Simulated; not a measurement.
Starting geometry of a relaxation: [disiloxane]+ (intended: bonds 6 H–Si, 2 O–Si), torsions set: Si1-O2-Si3-H7 = 180 deg, H4-Si1-O2-Si3 = 180 deg.

```xyz
9

Si     1.5658    -0.3205     0.0712
O     -0.0090    -0.1068    -0.2450
Si    -1.5690     0.3051    -0.0950
H      2.1012    -0.9583    -1.1286
H      2.1519     0.9960     0.3120
H      1.6687    -1.1759     1.2510
H     -2.2490    -0.0775    -1.3302
H     -1.5524     1.7514     0.1074
H     -2.1081    -0.4133     1.0573
```
Charge +1, spin multiplicity 2.

### Question
Does this structure survive relaxation with PBE0/def2-TZVP, unrestricted, and what comes out?

### Answer
After 16 energy evaluations the energy has fallen by 27.05 kJ/mol and the intended bonds are there. The end point (Cs): first-order saddle, 71i cm⁻¹. The set torsions now read -148, 148°. The lowest imaginary mode moves mainly H8, H5, H7, H4, H6.
Pushed off the saddle, the structure relaxes by a further 1.89 kJ/mol and now the bonds are those of the previous point (now against before: another conformation or arrangement). The end point (C2): minimum. The set torsions now read -96, 150°.

Final geometry:
```xyz
9

Si     1.5878    -0.4223     0.0357
O      0.0364     0.1359    -0.1872
Si    -1.5958     0.4131    -0.0222
H      2.2628    -0.4620    -1.2779
H      2.0676     0.7906     0.8259
H      1.5904    -1.6382     0.8710
H     -2.0251    -0.6336    -1.0452
H     -1.8940     1.7661    -0.5353
H     -2.0524     0.0524     1.3333
```

Another start of this set ends 14.03 kJ/mol lower at this level (H4OSi2 + H2, closest contact Si···H 2.04 Å; Cs). At the end point <S²> = 0.76. Bonds are judged by distance (1.2 times the sum of covalent radii, 1.32 for bridging hydrogen, 1.5 where pieces are held stiffly; atoms across a flat four-ring of two O, N, S or halogen bridges, and doubly bridged s-block atoms, are not joined).
